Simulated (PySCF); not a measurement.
Field gradients at the hydrogen positions

Species: C5H10FN.
Geometry (GFN2-xTB, Å), atoms numbered from 1 in this order:
```
atom  x, y, z in Å
C1    -1.0811   -1.5520    0.4594
C2    -0.7181   -0.2066   -0.1383
C3     0.7785    0.1078   -0.4109
N4     1.6975   -0.7929    0.2366
C5     0.5719    1.5033    0.2420
C6    -0.7850    1.0303    0.7708
F7    -1.8335    1.8835    0.5200
H8    -0.5685   -1.7165    1.4032
H9    -2.1536   -1.6044    0.6330
H10   -0.7940   -2.3453   -0.2254
H11   -1.3116   -0.0295   -1.0367
H12    1.0438    0.1381   -1.4699
H13    2.6551   -0.5091    0.0645
H14    1.5475   -0.8046    1.2390
H15    1.3031    1.7944    0.9942
H16    0.4590    2.3041   -0.4844
H17   -0.8180    0.8115    1.8424
```

Level: PBE0/pcSseg-1 (PySCF, non-relativistic); Q(2H) = 0.00286 b; rigid geometry, the same for H and D, with no vibrational averaging.

Question: Rank these positions by the coupling χzz of a deuteron there, largest first.
A. H10 (methyl hydrogen)
B. H17 (methine hydrogen)
C. H13 (N–H hydrogen)
D. H12 (methine hydrogen)

Answer: C (270 kHz), A (213 kHz), D (202 kHz), B (196 kHz).

Give the electric field gradient Vzz (the principal value of largest size), its asymmetry and the 2H coupling at each hydrogen.

```csv
atom,bonded to,bond length (Å),Vzz (au),η,χzz (kHz)
H8,C1,1.087,0.3180,0.04,214
H9,C1,1.088,0.3154,0.01,212
H10,C1,1.087,0.3166,0.03,213
H11,C2,1.091,0.3034,0.03,204
H12,C3,1.092,0.3002,0.05,202
H13,N4,1.013,0.4025,0.17,270
H14,N4,1.014,0.4008,0.18,269
H15,C5,1.089,0.3136,0.01,211
H16,C5,1.087,0.3148,0.02,212
H17,C6,1.094,0.2911,0.09,196
```

Average by the element that carries the hydrogen.

on C: 208 kHz over 8 positions, mean bond length 1.089 Å; on N: 270 kHz over 2 positions, mean bond length 1.014 Å.

One conformer (not necessarily the lowest) at the GFN2-xTB geometry, without solvent, vibrations or thermal averaging. GFN2-xTB bond lengths can be off by several hundredths of an ångström, more for odd bonds, and the gradients follow them. With a basis this small, the couplings can be 20 % off.

Run time: the PBE0/pcSseg-1 NMR shielding run behind this (17 atoms in its input) needed 36 s (wall time) on one thread (processor not recorded).
